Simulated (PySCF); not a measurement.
# Spinor energies of Am(68+) (americium, charge +68)

Start: [Ar] 3d9; 3d3/2 filled at m_j = -3/2, -1/2, +1/2, +3/2; 3d5/2 filled at m_j = -3/2, -1/2, +1/2, +3/2, +5/2. Calculated with PySCF 2.14 in an even-tempered Gaussian basis (15 s from 24 bohr⁻², ratio 2.8; 13 p from 31 bohr⁻², ratio 2.8; 8 d from 31 bohr⁻², ratio 2.8; 3 f from 110 bohr⁻², ratio 3): generalised Hartree-Fock with the X2C-1e Hamiltonian and a Gaussian nucleus; one run each with spin-orbit coupling (SO) switched off, then screened by Boettger's factors.

```csv
spinor shell,electrons,"ε, spin-free (eV)","ε, screened SO (eV)",weight of nominal j (screened SO),"rms radius, screened SO (bohr)"
1s1/2,2,-130495.7,-130402.1,1.000,0.0145
2s1/2,2,-28567.6,-28538.3,1.000,0.0588
2p1/2,2,-24356.2,-27718.2,1.000,0.0490
2p3/2,4,-24356.2,-23190.4,1.000,0.0589
3s1/2,2,-10465.8,-10457.4,1.000,0.147
3p1/2,2,-9268.0,-10104.3,1.000,0.139
3d3/2,4,-8323.6,-8459.7,0.999,0.135
3d5/2,5,-8323.6,-8230.0,0.999,0.140
```

Where does 3p3/2 lie, and what is the 3p spin-orbit splitting (screened SO)?

At -8968.8 eV, 1135.5 eV above 3p1/2.

```csv
quantity,spin-free,screened SO
E (hartree),-25936.98307,-26041.35622
M_J,5/2,5/2
⟨J²⟩,8.750,8.750
⟨L²⟩,6.000,6.197
⟨S²⟩,0.750,0.947
```

Each row is a mean over spinors that exchange with the open shell spreads.

Breit and QED terms are absent; they matter most for the inner s and p1/2 levels.

Densities and radii are taken from the X2C orbitals without a picture-change correction, which distorts them close to the nucleus.

Without spin-orbit coupling the j labels of p, d and f shells carry no meaning; the spin-free column gives the mean over the occupied spinors of each nl shell.
